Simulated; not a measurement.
**An elementary step**

Start structure (CH$_{6}$O$_{2}$Si, closed shell), relaxed at PBE0-D4/def2-TZVP:

```csv
atom,x (Å),y (Å),z (Å)
Si1,0.0206,-0.4831,0.7080
H2,-2.1717,-0.0355,-2.5590
C3,0.8898,0.8699,-0.1870
H4,0.3846,1.0792,-1.1289
O5,0.8229,-0.7270,2.0986
O6,-1.2107,-1.2512,0.2703
H7,1.9259,0.5837,-0.3826
H8,0.9100,1.7730,0.4274
H9,0.4666,-1.4170,2.6661
H10,-2.0382,-0.3919,-1.9129
```

The step: CH₄O₂Si ([CH3][Si]([O])[OH]) + H₂ → CH₄O₂Si ([CH2][Si]([OH])[OH]) + H₂; bonds formed: H2–H4, O6–H10; bonds broken: H2–H10, C3–H4. Computed with an electronic-structure code (basis: def2-TZVPP and def2-QZVPP); correlated methods freeze the cores. Extrapolation: Hartree–Fock as exp(−7.88 √X), correlation as X^−2.97. Energies below are by CCSD(T) at an estimated basis limit (MP2 extrapolated from triple and quadruple zeta, plus CCSD(T) − MP2 in triple zeta).

Task: What are the electronic barrier and the energy of the step, from the start structure to the end structure? (An estimate is asked for; the value comes from the calculation.)

Result: By the calculation: Barrier 58.06 kcal/mol; step energy 21.98 kcal/mol (uphill); reverse barrier, their difference, 36.09 kcal/mol. Barrier and step energy count from the start structure, the reverse barrier from the end structure.

The saddle point: One imaginary mode of 1732i cm⁻¹.
```csv
pair,start (Å),saddle (Å),end (Å)
H2–H4,3.13,1.08,0.75
O6–H10,2.49,1.12,0.96
H2–H10,0.75,1.17,2.43
C3–H4,1.09,1.42,3.18
```

Zero-point energy (harmonic, PBE0-D4): ZPE is 42.30 kcal/mol at the start and 40.83 kcal/mol at the saddle, so the barrier goes from 58.06 to 56.60 kcal/mol.

T1 diagnostic: at most 0.018.

Labels in which every atom is bracketed show which atoms are joined, not bond orders.

For scale, one of the runs: CCSD(T)/def2-TZVPP, 219 basis functions, launched by `dft run in.yaml --threads 4 --pin off --events-out ev --progress --plain --max-ram 9574MiB`. Time: 48 s of wall clock on 4 CPU threads of an Arm Neoverse V2; the host was shared. Peak host memory: 3.4 GiB.
